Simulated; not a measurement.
Geometry optimisation, DFT r2SCAN, scalar-relativistic, plane waves, PAW.

Input:

```yaml
crystal:
  lattice:
    - [7.67918, 0.0, 0.0]
    - [3.83959, 6.650365, 0.0]
    - [0.0, 0.0, 19.128765]
  atoms:
    - { symbol: H, position: [0.16666666, 0.16666666, 0.05227729] }
    - { symbol: H, position: [0.66666664, 0.16666666, 0.05227729] }
    - { symbol: H, position: [0.16666666, 0.66666663, 0.05227729] }
    - { symbol: H, position: [0.66666664, 0.66666663, 0.05227729] }
    - { symbol: Si, position: [0.16666666, 0.16666666, 0.13069323] }
    - { symbol: Si, position: [0.66666664, 0.16666666, 0.13069323] }
    - { symbol: Si, position: [0.16666666, 0.66666663, 0.13069323] }
    - { symbol: Si, position: [0.66666664, 0.66666663, 0.13069323] }
    - { symbol: Si, position: [-0.16666666, 0.33333332, 0.17166571] }
    - { symbol: Si, position: [0.33333332, 0.33333332, 0.17166571] }
    - { symbol: Si, position: [-0.16666666, 0.83333329, 0.17166571] }
    - { symbol: Si, position: [0.33333332, 0.83333329, 0.17166571] }
    - { symbol: Si, position: [-0.16666666, 0.33333332, 0.29458316] }
    - { symbol: Si, position: [0.33333332, 0.33333332, 0.29458316] }
    - { symbol: Si, position: [-0.16666666, 0.83333329, 0.29458316] }
    - { symbol: Si, position: [0.33333332, 0.83333329, 0.29458316] }
    - { symbol: Si, position: [0.0, 0.0, 0.33555564] }
    - { symbol: Si, position: [0.49999998, 0.0, 0.33555564] }
    - { symbol: Si, position: [0.0, 0.49999997, 0.33555564] }
    - { symbol: Si, position: [0.49999998, 0.49999997, 0.33555564] }
    - { symbol: F, position: [0.49999998, 0.0, 0.4249498] }
    - { symbol: F, position: [0.0, 0.49999997, 0.4249498] }
    - { symbol: F, position: [0.49999998, 0.49999997, 0.4249498] }
    - { symbol: Si, position: [0.24999999, 0.0, 0.42129039], spin: 1.0 }
    - { symbol: H, position: [0.33333332, 0.33333332, 0.40874384] }
    - { symbol: H, position: [0.45004302, -0.04561481, 0.45751019] }
    - { symbol: H, position: [0.09554104, 0.20002942, 0.45751019] }
    - { symbol: H, position: [0.24999999, 0.0, 0.50911624] }
magnetization:
  spin_polarized: true
basis:
  ecutwfc: 500.0
kpoints:
  mp_grid: { grid: [2, 2, 1] }
hamiltonian:
  xc: r2scan
  pseudopotentials: { kind: paw, paw: { folder: soft_1 } }
scf:
  occupations: { method: gaussian, width: 0.02 }
  lower_state_search: "off"
relax:
  f_tol: 0.03
  max_steps: 60
  adjacent_minimum: "off"
  constraints: [{ sites: [0, 1, 2, 3, 4, 5, 6, 7] }]
output:
  write_density: true
  write_potential: true
  elf: true
  volumetric_format: npy
```

Command:

```bash
$ dft run input.yaml --threads 4 --pin off --max-ram 10240MiB --backend cpu --events-out ev --progress --plain --runs-dir out
```

Where does it end, and by what steps?

The run was cut off at its time limit. Limits of this set-up: coarse k mesh, thin slab, slab without dipole correction, no dispersion correction for a molecule that may bind weakly, a typed lattice constant that wasn't relaxed here. After 20 steps the energy has fallen by 8.042 eV; H26 moved furthest, 2.34 Å. The start is strongly strained (largest force component 11 eV/Å), so its close contacts needn't be bonds. Parted: Si18–F21 (1.71 → 3.39 Å), F21–Si24 (1.92 → 3.31 Å), Si24–H26 (1.56 → 3.80 Å). Joined: Si14–H25 (2.18 → 1.64 Å).

```tsv
step	energy less start (eV)	largest force component (eV/Å)	accepted
0	0.0000	10.552	yes
1	-2.9599	5.750	yes
2	-4.9987	1.969	yes
3	-5.7026	1.372	yes
4	-6.1512	1.363	yes
5	-6.3662	1.466	yes
6	-6.5524	1.454	yes
7	-6.8590	0.973	yes
8	-7.1423	0.659	yes
9	-7.3460	0.447	yes
10	-7.4725	0.875	yes
11	-7.5515	0.519	yes
12	-7.6025	0.631	yes
13	-7.6545	0.346	yes
14	-7.7346	0.365	yes
15	-7.8015	1.191	yes
16	-7.8624	1.693	yes
17	-7.9386	1.204	yes
18	-7.9844	0.791	yes
19	-8.0166	0.790	yes
20	-8.0424	0.737	yes
```

```xyz
28
Lattice="7.6792 0.0000 0.0000 3.8396 6.6504 0.0000 0.0000 0.0000 19.1288" Properties=species:S:1:pos:R:3
H 1.920 1.108 1.000
H 5.759 1.108 1.000
H 3.840 4.434 1.000
H 7.679 4.434 1.000
Si 1.920 1.108 2.500
Si 5.759 1.108 2.500
Si 3.840 4.434 2.500
Si 7.679 4.434 2.500
Si 0.003 2.221 3.236
Si 3.838 2.215 3.260
Si 1.914 5.564 3.364
Si 5.755 5.527 3.137
Si 0.026 2.204 5.572
Si 3.728 2.235 5.630
Si 1.851 5.696 5.817
Si 5.669 5.476 5.411
Si 0.130 0.043 6.471
Si 3.541 0.008 6.480
Si 1.848 3.431 6.387
Si 5.760 3.320 6.242
F 4.665 -1.048 9.497
F 1.796 3.406 8.014
F 5.823 3.358 7.868
Si 1.838 0.082 8.197
H 4.454 1.526 6.922
H 4.877 -1.938 9.270
H 1.859 1.203 9.167
H 1.801 -1.190 8.944
```

Time of the run: 23 min on 4 threads of Arm Neoverse V1 (shared host), peak memory 3.9 GiB.
